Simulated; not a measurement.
Reactions of CH6BNOSi (`B[Si]1(O)CN1`).

Calculated with an electronic-structure code (gas phase, PBE0-D4/def2-TZVP geometries, no zero-point term in ΔE). CCSD(T)/CBS adds triple-zeta CCSD(T) − MP2 to the extrapolated MP2 energy (def2 sets, frozen cores). This one scheme is used for every species. DFT in def2-TZVPP. Each species was taken in one conformer, which may not be the lowest.

```tsv
reaction	HF/CBS(def2) (kJ/mol)	ωB97M-V (kJ/mol)
`B[Si]1(O)CN1` + `O[SiH3]` → `BO[SiH3]` + `O[SiH]1CN1`	-184	-170
`B[Si]1(O)CN1` + `N=CO` → `BN=CO` + `O[SiH]1CN1`	-131	-138
`B[Si]1(O)CN1` + `CC(N)F` → `BNC(C)F` + `O[SiH]1CN1`	-171	-171
`B[Si]1(O)CN1` + `CCNC` → `BN(C)CC` + `O[SiH]1CN1`	-172	-186
`B[Si]1(O)CN1` + `OC(O)O` → `BOC(O)O` + `O[SiH]1CN1`	-176	-170
`B[Si]1(O)CN1` + `[SiH3]N[SiH2]Cl` → `B[SiH2]N[SiH3]` + `O[Si]1(Cl)CN1`	12	15
```

Q: Give the CCSD(T)/CBS values in the same order. (An estimate is asked.)

A: the program gave: -166, -131, -167, -184, -165, 16 kJ/mol.

Largest T1 diagnostic: 0.015, for `BN=CO`.

Wall-clock times of runs on species here: PBE0-D4/def2-TZVP vibrational analysis (13 runs), 22 s to 17 min each. They ran on 2 to 4 threads of various Arm Neoverse and Intel Xeon processors (where recorded). Some shared hosts; development build.
